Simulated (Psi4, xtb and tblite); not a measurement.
Two geometries of triphenyltriazine, C₂₁H₁₅N₃, SMILES c1(nc(-c2ccccc2)nc(-c2ccccc2)n1)-c1ccccc1, relaxed at GFN2-xTB with one dihedral held; other torsions can differ between them too.

Structure A

```
39

C     -1.6522     5.2712    -0.3270
C     -2.5283     4.3046     0.1417
C     -2.1288     2.9841     0.2139
C     -0.8442     2.6227    -0.1851
C     -0.4131     1.2271    -0.0922
N     -1.3526     0.2896    -0.0197
C     -0.9177    -0.9655     0.0520
C     -1.9152    -2.0334     0.1258
C     -3.2727    -1.7286     0.0460
C     -4.2127    -2.7384     0.1144
C     -3.8085    -4.0561     0.2631
C     -2.4592    -4.3641     0.3433
C     -1.5138    -3.3593     0.2750
N      0.3674    -1.3074     0.0584
C      1.2386    -0.3057    -0.0206
C      2.6650    -0.6315    -0.0171
C      3.6148     0.3883    -0.0224
C      4.9609     0.0789    -0.0180
C      5.3701    -1.2457    -0.0086
C      4.4290    -2.2636    -0.0032
C      3.0812    -1.9612    -0.0071
N      0.8922     0.9760    -0.1040
C      0.0364     3.5983    -0.6461
C     -0.3715     4.9161    -0.7210
H     -1.9673     6.3030    -0.3837
H     -3.5241     4.5845     0.4533
H     -2.7961     2.2181     0.5773
H     -3.5673    -0.6977    -0.0730
H     -5.2646    -2.5010     0.0512
H     -4.5458    -4.8439     0.3161
H     -2.1469    -5.3917     0.4593
H     -0.4597    -3.5795     0.3370
H      3.2767     1.4127    -0.0263
H      5.6961     0.8703    -0.0213
H      6.4236    -1.4850    -0.0051
H      4.7504    -3.2948     0.0041
H      2.3345    -2.7397    -0.0044
H      1.0296     3.3035    -0.9473
H      0.3094     5.6716    -1.0851
```

Structure B

```
39

C      1.5883     5.3026    -0.2128
C      1.6416     4.5245    -1.3569
C      1.2659     3.1938    -1.3103
C      0.8370     2.6364    -0.1133
C      0.4075     1.2230    -0.0639
N      1.3493     0.2935    -0.0036
C      0.9151    -0.9657     0.0561
C      1.9133    -2.0316     0.1254
C      3.2712    -1.7169     0.1184
C      4.2131    -2.7252     0.1834
C      3.8106    -4.0500     0.2556
C      2.4611    -4.3674     0.2630
C      1.5133    -3.3647     0.1982
N     -0.3696    -1.3060     0.0584
C     -1.2424    -0.3051     0.0042
C     -2.6680    -0.6296     0.0108
C     -3.6157     0.3917    -0.0302
C     -4.9623     0.0835    -0.0228
C     -5.3731    -1.2397     0.0246
C     -4.4337    -2.2586     0.0649
C     -3.0856    -1.9583     0.0585
N     -0.8949     0.9806    -0.0532
C      0.7707     3.4207     1.0305
C      1.1535     4.7491     0.9797
H      1.8833     6.3409    -0.2510
H      1.9751     4.9554    -2.2896
H      1.3078     2.5821    -2.1996
H      3.5628    -0.6797     0.0621
H      5.2653    -2.4809     0.1778
H      4.5497    -4.8363     0.3062
H      2.1504    -5.4004     0.3196
H      0.4589    -3.5920     0.2031
H     -3.2746     1.4146    -0.0674
H     -5.6965     0.8752    -0.0542
H     -6.4270    -1.4776     0.0302
H     -4.7568    -3.2887     0.1014
H     -2.3401    -2.7372     0.0893
H      0.4249     2.9858     1.9568
H      1.1080     5.3549     1.8728
```

Problem. Which is lower in energy at the level Psi4 with B3LYP-D3(BJ)/def2-SVP // GFN2-xTB, and by how much?

Solution. A is lower, by 31.21 kJ/mol (dihedral N6–C5–C4–C3: 20° in A, 80° in B).

E(B) − E(A) in kJ/mol at the other levels, on the same two geometries: GFN2-xTB (xtb and tblite) 17.43; B3LYP/def2-SVP // GFN2-xTB (Psi4) 29.26; PBE/def2-SVP // GFN2-xTB (Psi4) 31.09; PBE-D3(BJ)/def2-SVP // GFN2-xTB (Psi4) 32.33.
